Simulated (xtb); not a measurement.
C₆H₅, charge +1, singlet, from a rough starting geometry (a state made from the parent by changing its charge); GFN2-xTB (xtb).

xtb was given this input:
```
$ xtb mol.xyz --gfn 2 --chrg 1 --opt vtight --json

# file mol.xyz
11

C     -1.39574852     0.38000471     0.01144264
C     -0.59456822     1.44398068     0.04315612
C      0.79647711     1.00787616    -0.02953586
C      1.13870524    -0.27473242     0.02209741
C      0.21861425    -1.25897764     0.00310395
C     -1.22591118    -0.92181003     0.01508323
H     -0.93008363     2.43926945     0.01406747
H      1.47235827     1.83008635     0.02321961
H      2.11998967    -0.59822380    -0.05049532
H      0.46830639    -2.32775030     0.00189703
H     -1.96837574    -1.74823393     0.04894721
```

### Question
What does xtb print? Leave out banner, timings and long lists.

### Answer

```
   ID    Z sym.   atoms
    1    6 C      1-6
    2    1 H      7-11

           -------------------------------------------------
          |                Calculation Setup                |
           -------------------------------------------------

           -------------------------------------------------
          |                 G F N 2 - x T B                 |
           -------------------------------------------------

          ...................................................
          :                      SETUP                      :
          :.................................................:
          :  # basis functions                  29          :
          :  # atomic orbitals                  29          :
          :  # shells                           17          :
          :  # electrons                        28          :
          :  max. iterations                   250          :
          :  Hamiltonian                  GFN2-xTB          :
          :  restarted?                      false          :
          :  GBSA solvation                  false          :
          :  PC potential                    false          :
          :  electronic temp.          300.0000000     K    :
          :  accuracy                    1.0000000          :
          :  -> integral cutoff          0.2500000E+02      :
          :  -> integral neglect         0.1000000E-07      :
          :  -> SCF convergence          0.1000000E-05 Eh   :
          :  -> wf. convergence          0.1000000E-03 e    :
          :  Broyden damping             0.4000000          :
          :  net charge                          1          :
          :  unpaired electrons                  0          :
          ...................................................

 iter      E             dE          RMSdq      gap      omega  full diag
   1    -15.1025449 -0.151025E+02  0.677E+00    2.71       0.0  T
   2    -15.0992890  0.325592E-02  0.397E+00    1.41       1.0  T
   3    -15.0255870  0.737020E-01  0.343E+00    3.31       1.0  T
   4    -15.1501909 -0.124604E+00  0.611E-01    2.04       1.0  T
   5    -15.1530096 -0.281867E-02  0.195E-01    2.06       1.0  T
   6    -15.1532699 -0.260343E-03  0.600E-02    2.03       1.0  T
   7    -15.1532536  0.163499E-04  0.416E-02    2.04       1.0  T
   8    -15.1532730 -0.193729E-04  0.174E-02    2.03       1.7  T
   9    -15.1532745 -0.157309E-05  0.378E-03    2.03       8.0  T
[...]
         :: total energy             -14.817789869211 Eh    ::
 * total energy  :   -14.8177899 Eh     change       -0.1639750E-08 Eh
 * total energy  :   -14.8296665 Eh     change       -0.1187663E-01 Eh
 * total energy  :   -14.8312301 Eh     change       -0.1563603E-02 Eh
 * total energy  :   -14.8314659 Eh     change       -0.2357876E-03 Eh
 * total energy  :   -14.8315691 Eh     change       -0.1032249E-03 Eh
 * total energy  :   -14.8315787 Eh     change       -0.9629720E-05 Eh
 * total energy  :   -14.8315830 Eh     change       -0.4258847E-05 Eh
 * total energy  :   -14.8315839 Eh     change       -0.8996161E-06 Eh
 * total energy  :   -14.8315840 Eh     change       -0.1047297E-06 Eh
 * total energy  :   -14.8315841 Eh     change       -0.8582433E-07 Eh
   *** GEOMETRY OPTIMIZATION CONVERGED AFTER 10 ITERATIONS ***
         :: total energy             -14.831584091318 Eh    ::
[...]
    11   1 H        0.926     0.175     1.232     1.736

 Mol. C6AA /au·bohr⁶  :       1390.882916
 Mol. C8AA /au·bohr⁸  :      35948.576258
 Mol. α(0) /au        :         60.620282

Wiberg/Mayer (AO) data.
largest (>0.10) Wiberg bond orders for each atom

 ---------------------------------------------------------------------------
     #   Z sym  total        # sym  WBO       # sym  WBO       # sym  WBO
 ---------------------------------------------------------------------------
     1   6 C    3.755 --     6 C    1.631     2 C    1.631     5 C    0.124
                             3 C    0.124
     2   6 C    3.967 --     1 C    1.631     3 C    1.245     7 H    0.906
                             5 C    0.145
     3   6 C    3.955 --     4 C    1.472     2 C    1.245     8 H    0.922
                             6 C    0.145     1 C    0.124
     4   6 C    3.983 --     5 C    1.473     3 C    1.472     9 H    0.920
     5   6 C    3.955 --     4 C    1.473     6 C    1.244    10 H    0.922
                             2 C    0.145     1 C    0.124
     6   6 C    3.967 --     1 C    1.631     5 C    1.244    11 H    0.906
                             3 C    0.145
     7   1 H    0.969 --     2 C    0.906
     8   1 H    0.978 --     3 C    0.922
     9   1 H    0.978 --     4 C    0.920
    10   1 H    0.978 --     5 C    0.922
    11   1 H    0.969 --     6 C    0.906
 ---------------------------------------------------------------------------

Topologies differ in total number of bonds
Writing topology from bond orders to xtbtopo.mol

molecular dipole:
                 x           y           z       tot (Debye)
 q only:       -0.230       0.058       0.021
   full:       -0.469       0.119       0.025       1.231
molecular quadrupole (traceless):
                xx          xy          yy          xz          yz          zz
 q only:        2.232       1.332       7.129      -0.167       0.017      -9.361
  q+dip:        3.204       1.888      10.142      -0.243       0.025     -13.346
   full:        3.164       1.146       7.375      -0.204       0.024     -10.540

optimized geometry written to: xtbopt.xyz

           -------------------------------------------------
          | TOTAL ENERGY              -14.831584091318 Eh   |
          | GRADIENT NORM               0.000107246463 Eh/α |
          | HOMO-LUMO GAP               2.343605906543 eV   |
           -------------------------------------------------
```
